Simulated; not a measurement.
Values are calculated unless marked as measured or tabulated.
All-electron atom: Hf8+ in [Kr] 4d10 4f13 5s2 5p2.75 5f0.25 (fractional occupations, a model configuration). Code: a radial shooting solver on a logarithmic mesh with Libxc functionals. Model: Dirac Kohn-Sham, BLYP, spin-unpolarised, spherical densities, finite nucleus; open shells fill j = l - 1/2 first; Fermi nuclear charge, rms radius 5.347 fm.

Radial electron density D(r) = 4 pi r^2 rho(r):

```
   r/bohr * D(r) (the largest magnitude, 130, reaches the edge; | marks zero)
 0.001921 |       *
 0.002236 |         *
 0.002582 |           *
 0.002982 |             *
 0.003444 |                *
 0.003977 |                   *
  0.00463 |                       *
 0.005348 |                          *
 0.006176 |                              *
 0.007132 |                                  *
 0.008303 |                                     *
 0.009589 |                                        *
  0.01107 |                                         *
  0.01279 |                                          *
  0.01477 |                                          *
   0.0172 |                                        *
  0.01986 |                                       *
  0.02293 |                                     *
  0.02649 |                                     *
  0.03059 |                                      *
  0.03561 |                                          *
  0.04113 |                                               *
   0.0475 |                                                   *
  0.05485 |                                                      *
  0.06335 |                                                      *
  0.07375 |                                                  *
  0.08517 |                                              *
  0.09836 |                                          *
   0.1136 |                                          *
   0.1312 |                                             *
   0.1527 |                                                 *
   0.1764 |                                                *
   0.2037 |                                           *
   0.2352 |                                  *
   0.2717 |                          *
   0.3163 |                        *
   0.3653 |                          *
   0.4218 |                             *
   0.4872 |                           *
   0.5626 |                       *
    0.655 |                *
   0.7564 |           *
   0.8736 |       *
    1.009 |     *
    1.175 |   *
    1.356 | *
    1.567 |*
    1.809 |*
    2.089 *
    2.432 *
    2.809 *
    3.244 *
    3.747 *
    4.327 *
    5.037 *
```

D(r) has 4 maxima, at r = 0.0130, 0.0585, 0.163, 0.436 bohr, and minima at 0.0252, 0.106, 0.309 bohr, inside which lie 2.01, 11.13, 29.84 electrons.

Time and hardware: the calculation behind this took 0.23 s (wall time) on one thread (processor not recorded).
